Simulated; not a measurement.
The numbers below are computed, except where a source is named.
Q: Ionisation of Bh+, [Rn] 5f14 6d4 7s2, to Bh2+, [Rn] 5f14 6d4 7s1, under several functionals. Dirac Kohn-Sham, spin-unpolarised, spherical densities, point nucleus; open shells fill j = l - 1/2 first; a radial shooting solver on a logarithmic mesh with Libxc functionals. The NIST Atomic Spectra Database gives 17.5 eV (semi-empirical). Rank these functionals by the error of their Delta-SCF ionisation energy: revPBE; LDA (Slater exchange, Perdew-Zunger correlation); XLYP; LDA (Slater exchange, Perdew-Wang correlation); B86b exchange with PBE correlation; PW91.

A: From best to worst: revPBE 18.480 eV (+0.980); XLYP 18.540 eV (+1.040); B86b exchange with PBE correlation 18.603 eV (+1.103); PW91 18.652 eV (+1.152); LDA (Slater exchange, Perdew-Wang correlation) 18.884 eV (+1.384); LDA (Slater exchange, Perdew-Zunger correlation) 18.891 eV (+1.391). Spin polarisation and multiplet splitting are left out, so open shells lie too high by an amount that depends on their filling.

Beside tabulated values, note that spin-unpolarised runs miss the spin-polarisation part of the exchange energy of open shells.

Run times: 12 timed runs behind this took 0.22 to 0.24 s of wall time each (median 0.23 s), on one thread (processor not recorded).
